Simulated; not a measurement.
Frontier orbitals of CH8OSi2 (`[SiH3]CO[SiH3]`).

| atom | x (Å) | y (Å) | z (Å) |
| --- | --- | --- | --- |
| Si1 | -1.1944 | -0.7518 | 1.6001 |
| C2 | 0.1939 | 0.0488 | 0.5989 |
| O3 | -0.1453 | -0.0045 | -0.7794 |
| Si4 | 0.8612 | 0.6088 | -1.9286 |
| H5 | -2.4663 | -0.0180 | 1.3788 |
| H6 | -0.8357 | -0.6941 | 3.0437 |
| H7 | -1.3614 | -2.1694 | 1.1904 |
| H8 | 0.3373 | 1.0879 | 0.9278 |
| H9 | 1.1404 | -0.4763 | 0.7908 |
| H10 | 1.0895 | 2.0634 | -1.7020 |
| H11 | 0.1983 | 0.3834 | -3.2331 |
| H12 | 2.1825 | -0.0783 | -1.8873 |

The species carries charge 0 and has multiplicity 1. The structure was optimised at the PBE0-D4/def2-TZVP level. It is one conformer, not always the lowest. Basis def2-TZVPP.

```
functional  HOMO (eV)  LUMO (eV)
   ωB97X-V     -10.77       2.04
```

Task: Give HOMO and LUMO (eV) with LDA (SPW92), PBE, revPBE, BLYP, r2SCAN, B97M-V, PBE0, B3LYP, r2SCANh, r2SCAN0, HSE06 (plane-wave form), BHLYP, CAM-B3LYP, LC-ωPBE, ωB97M-V, HF. (Estimate.)

Result: The calculation gave: 
```tsv
functional	HOMO	LUMO
LDA (SPW92)	-6.93	-1.11
PBE	-6.84	-0.84
revPBE	-6.80	-0.72
BLYP	-6.75	-0.69
r2SCAN	-7.17	-0.41
B97M-V	-7.38	-0.72
PBE0	-8.34	0.04
B3LYP	-8.12	-0.17
r2SCANh	-7.74	-0.12
r2SCAN0	-8.55	0.30
HSE06 (plane-wave form)	-7.94	-0.33
BHLYP	-9.68	0.90
CAM-B3LYP	-9.76	1.01
LC-ωPBE	-11.10	2.20
ωB97M-V	-10.67	1.70
HF	-11.76	3.00
```

B3LYP here is the variant with VWN-RPA as its local correlation; programs differ in this. LC-ωPBE has ω = 0.4 bohr⁻¹. Positive LUMOs are unbound and depend on the basis.

Wall times of runs on this molecule (12 atoms): LC-wPBE/def2-TZVPP single point, 2.3 s; PBE0-D4/def2-TZVPP single point, 2.5 s; wB97X-V/def2-TZVPP single point, 7 s; wB97M-V/def2-TZVPP single point, 10 s; PBE0-D4/def2-TZVP relaxation, 16 s; PBE0-D4/def2-TZVP vibrational analysis, 1.8 min. They ran on 4 threads of Arm Neoverse V2. The hosts were shared, so the times are rough. The program was a development build.
